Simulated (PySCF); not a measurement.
## Deuteron quadrupole couplings in `C=C1C[C@@]1(C)CC`

Species: C₇H₁₂.
Z-matrix (Å and degrees, GFN2-xTB geometry), rows numbered from 1:
```
C 
C   1  1.3076
C   2  1.4678  1  148.40
C   2  1.4691  1  149.14  3   179.32
C   4  1.5147  2  117.92  3  -107.07
C   4  1.5197  2  117.89  3   107.00
C   6  1.5260  4  112.68  2  -143.49
H   1  1.0788  2  121.52  3  -179.59
H   1  1.0791  2  121.90  3     0.48
H   3  1.0814  2  118.63  4   107.78
H   3  1.0814  2  118.49  4  -107.92
H   5  1.0886  4  110.98  2   148.09
H   5  1.0877  4  110.29  2    27.98
H   5  1.0888  4  110.28  2   -91.56
H   6  1.0931  4  109.01  2    94.61
H   6  1.0927  4  108.74  2   -22.35
H   7  1.0868  6  110.97  4   -62.88
H   7  1.0876  6  110.28  4   177.22
H   7  1.0878  6  110.43  4    57.39
```

Level: PBE0/pcSseg-1 (PySCF, non-relativistic); Q(2H) = 0.00286 b; rigid geometry, the same for H and D, with no vibrational averaging.

Question: Rank these positions by the coupling χzz of a deuteron there, largest first.
A. H13 (methyl hydrogen)
B. H9 (vinylic hydrogen)
C. H15 (methylene hydrogen)

Answer: B (225 kHz), A (211 kHz), C (203 kHz).

Give the electric field gradient Vzz (the principal value of largest size), its asymmetry and the 2H coupling at each hydrogen.

```json
{"atom": "H8", "bonded to": "C1", "bond length (Å)": "1.079", "Vzz (au)": "0.3353", "η": "0.05", "χzz (kHz)": "225"}
{"atom": "H9", "bonded to": "C1", "bond length (Å)": "1.079", "Vzz (au)": "0.3343", "η": "0.05", "χzz (kHz)": "225"}
{"atom": "H10", "bonded to": "C3", "bond length (Å)": "1.081", "Vzz (au)": "0.3303", "η": "0.07", "χzz (kHz)": "222"}
{"atom": "H11", "bonded to": "C3", "bond length (Å)": "1.081", "Vzz (au)": "0.3308", "η": "0.07", "χzz (kHz)": "222"}
{"atom": "H12", "bonded to": "C5", "bond length (Å)": "1.089", "Vzz (au)": "0.3137", "η": "0.02", "χzz (kHz)": "211"}
{"atom": "H13", "bonded to": "C5", "bond length (Å)": "1.088", "Vzz (au)": "0.3136", "η": "0.03", "χzz (kHz)": "211"}
{"atom": "H14", "bonded to": "C5", "bond length (Å)": "1.089", "Vzz (au)": "0.3130", "η": "0.02", "χzz (kHz)": "210"}
{"atom": "H15", "bonded to": "C6", "bond length (Å)": "1.093", "Vzz (au)": "0.3027", "η": "0.02", "χzz (kHz)": "203"}
{"atom": "H16", "bonded to": "C6", "bond length (Å)": "1.093", "Vzz (au)": "0.3007", "η": "0.02", "χzz (kHz)": "202"}
{"atom": "H17", "bonded to": "C7", "bond length (Å)": "1.087", "Vzz (au)": "0.3171", "η": "0.02", "χzz (kHz)": "213"}
{"atom": "H18", "bonded to": "C7", "bond length (Å)": "1.088", "Vzz (au)": "0.3165", "η": "0.01", "χzz (kHz)": "213"}
{"atom": "H19", "bonded to": "C7", "bond length (Å)": "1.088", "Vzz (au)": "0.3150", "η": "0.02", "χzz (kHz)": "212"}
```

How does χzz go with the bond length over the 12 C–H bonds?

A straight-line fit has a slope of -15.9 kHz for each 0.01 Å, with a correlation coefficient of -1.00, over lengths from 1.079 to 1.093 Å. The longer bonds have the smaller couplings here.

One conformer (not necessarily the lowest) at the GFN2-xTB geometry, without solvent, vibrations or thermal averaging. GFN2-xTB bond lengths can be off by several hundredths of an ångström, more for odd bonds, and the gradients follow them. These gradients aren't converged with respect to the basis.

The PBE0/pcSseg-1 NMR shielding run behind this (19 atoms in its input) needed 40 s of wall time on one thread (processor not recorded).
